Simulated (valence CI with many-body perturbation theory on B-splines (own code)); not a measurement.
## No LXXX: what each term of the Hamiltonian does

Computed by valence CI with perturbative core correlation (CI+MBPT): five valence electrons over a frozen Dirac-Fock core [Ar], a basis of 7 s, 7 p, 8 d, 6 f, 4 g, 1 h functions for each j, with the one-electron correlation potential Σ1, the two-electron term Σ2, the three-electron term Σ3, Breit, model QED; selected CI, second order for the rest (own B-spline code, finite nucleus).

No measured spectrum was set against this ion. As an estimate, large intervals hold to a few tenths of a per cent, small ones and those within an open d or f shell to about a per cent. The list stops below the first excitations out of the core. Only levels of the ground parity were solved; by the run's estimate the other parity begins above the list, which can be wrong where configurations are misplaced.

Each rung adds one term. CI alone is the Dirac-Coulomb CI over the frozen core; QED comes last and gives the full result, which names the levels. Energies are above (3d3/2^4 3d5/2) J=5/2 on the same rung, in eV.

Levels are named by their leading jj configuration (3d3/2^4 stands for four electrons in 3d with j = 3/2), which in mixed levels can hold well under half, so a name can repeat and another be missing. Letters in brackets count levels of one name in rising energy.

| Level | CI alone | + Σ1 | + Σ2 | + Σ3 | + Breit | Full |
| --- | --- | --- | --- | --- | --- | --- |
| (3d3/2^3 3d5/2^2) J=5/2 [a] | 306.27 | 307.01 | 308.31 | 308.51 | 303.08 | 303.82 |
| (3d3/2^3 3d5/2^2) J=11/2 | 327.44 | 328.19 | 329.64 | 329.62 | 317.31 | 318.05 |
| (3d3/2^3 3d5/2^2) J=7/2 [a] | 323.76 | 324.51 | 325.62 | 325.77 | 318.03 | 318.78 |
| (3d3/2^3 3d5/2^2) J=3/2 [a] | 326.16 | 326.90 | 327.74 | 327.80 | 322.92 | 323.67 |
| (3d3/2^3 3d5/2^2) J=9/2 | 335.94 | 336.69 | 337.78 | 337.87 | 328.25 | 329.00 |
| (3d3/2^3 3d5/2^2) J=5/2 [b] | 341.80 | 342.55 | 343.18 | 343.40 | 335.83 | 336.57 |
| (3d3/2^3 3d5/2^2) J=7/2 [b] | 347.98 | 348.73 | 349.41 | 349.42 | 341.60 | 342.34 |
| (3d3/2^3 3d5/2^2) J=1/2 | 350.13 | 350.89 | 351.26 | 351.44 | 345.93 | 346.68 |
| (3d3/2^3 3d5/2^2) J=3/2 [b] | 376.96 | 377.72 | 377.78 | 377.89 | 373.66 | 374.41 |

Q: How does the ionisation energy move along the ladder, and which term matters most?

A: CI alone 10655, + Σ1 10657, + Σ2 10669, + Σ3 10669, + Breit 10662, + QED 10662 eV. The largest step is Σ2, 12 eV. NIST lists 10660 ± 140 eV (theoretical).

Timing: the run behind this took 64 s on one thread of Arm Neoverse V2. The host was shared with other jobs, which can slow a run.
